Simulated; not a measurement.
`[BH2][Ga]([BH2])[F]` + `O=C[SeH]` → `B[Se]C=O` + `[BH2][GaH][F]` at 400 K and 1 bar (cleavage of the B–Ga bond).

Computed with an electronic-structure code on PBE0-D4/def2-TZVP structures; ΔE is electronic, products minus reactants. CCSD(T)/CBS adds triple-zeta CCSD(T) − MP2 to the extrapolated MP2 energy (def2 sets, frozen cores). For Ga, Se outer-core shells are correlated without core-valence functions, which leaves a few kJ/mol of doubt a bond. Scalar relativity is left out up to krypton. Each species was taken in one conformer, which may not be the lowest.

```
              species  CCSD(T)/CBS energy (Eh)  H − E (kJ/mol)  S (J/(mol·K))
`[BH2][Ga]([BH2])[F]`              -2075.69014           140.3          371.9
           `O=C[SeH]`              -2515.10866            88.1          296.4
           `B[Se]C=O`              -2540.51661           130.3          334.7
      `[BH2][GaH][F]`              -2050.32373            98.3          325.7
```

H − E and S are ideal-gas, rigid-rotor, harmonic terms from PBE0-D4/def2-TZVP, for one conformer and one mirror image of each species. 1 Eh = 2625.50 kJ/mol, R = 8.31446 J/(mol·K).

Problem. By hand: ΔE, ΔH, ΔS and ΔG.

Solution. ΔE = (-2540.51661) + (-2050.32373) − (-2075.69014) − (-2515.10866) = -0.04154 Eh = -109.1 kJ/mol. Δ(H − E) = 130.3 + 98.3 − 140.3 − 88.1 = 0.2, so ΔH = -108.9 kJ/mol. ΔS = 334.7 + 325.7 − 371.9 − 296.4 = -7.9 J/(mol·K). ΔG = -108.9 − 400 × (-7.9)/1000 = -105.7 kJ/mol.

Problem. By hand: the equilibrium constant, and the temperature at which ΔG would vanish if ΔH and ΔS stayed fixed.

Solution. log₁₀ K = −ΔG/(RT ln 10) = 13.8. ΔG = 0 at ΔH/ΔS = 13785 K, far beyond where these terms or the molecules hold.

The number of gas molecules stays the same, so ΔS is small and ΔH decides. A doubt of 5 kJ/mol in ΔE shifts log₁₀ K by 0.7 here. Other conformers and mirror images would add mixing entropy, several J/(mol·K) or more a flexible species. These are equilibria of isolated gas molecules and say nothing of rates. Largest T1 diagnostic: 0.016 (customary marks: 0.02 for closed shells, 0.045 for open ones).

Wall-clock times of runs on species here (5 to 8 atoms): PBE0-D4/def2-TZVP relaxation (4 runs), 11 to 52 s each; PBE0-D4/def2-TZVP vibrational analysis (4 runs), 44 s to 2.8 min each. They ran on 2 threads of various Arm Neoverse and Intel Xeon processors. The hosts were shared with other jobs. The program was a development build.
